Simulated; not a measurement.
Reaction (formal exchange of groups at the Si–C bond): `NC(=S)[SiH2][SiH3]` + `B[SiH](O)F` → `B[SiH](F)[SiH2][SiH3]` + `NC(O)=S`

Computed with an electronic-structure code on PBE0-D4/def2-TZVP structures; ΔE is electronic, products minus reactants. CCSD(T)/CBS adds triple-zeta CCSD(T) − MP2 to the extrapolated MP2 energy (def2 sets, frozen cores). Functionals use def2-TZVPP. One conformer a species, not always the lowest.

CCSD(T)/CBS gives +26.8 kcal/mol.

(1) Another level gave +22.3 kcal/mol. Which?
A. revPBE/def2-TZVPP
B. ωB97X-V/def2-TZVPP
C. BLYP-D4/def2-TZVPP
D. RPA@PBE/def2-TZVPP

Largest T1 diagnostic among the species: 0.017.

Answers

(1) B. ωB97X-V 22.3, BLYP-D4 23.7, RPA@PBE/def2-TZVPP 26.1, revPBE 17.8 kcal/mol.

Leaving LDA and LC-ωPBE aside and taking each functional with its dispersion term where it has one, the values, not all of them listed here, spread over 7.2 kcal/mol, from PBE-D4 to B2PLYP. LDA lies −0.8 kcal/mol from PBE without D4. At CCSD(T), def2-SVP lies −7.0 kcal/mol from the extrapolated value and def2-TZVPP −0.9 kcal/mol. From BLYP to BHLYP (50 % exact exchange), in def2-TZVPP and without D4, ΔE moves by +2.1 kcal/mol.

CCSD(T)/CBS has its own doubt, a few kJ/mol and more with outer-core shells, so smaller differences from it don't rank the levels.

Wall-clock times of runs on species here (7 to 13 atoms): BLYP-D4/def2-TZVPP single point (4 runs), 1.7 to 3 s each; PBE0-D4/def2-TZVP vibrational analysis (4 runs), 78 s to 3.4 min each. They ran on 2 to 4 threads of Arm Neoverse V1 or Intel Xeon Platinum 8559C. The hosts were shared with other jobs. The program was a development build.
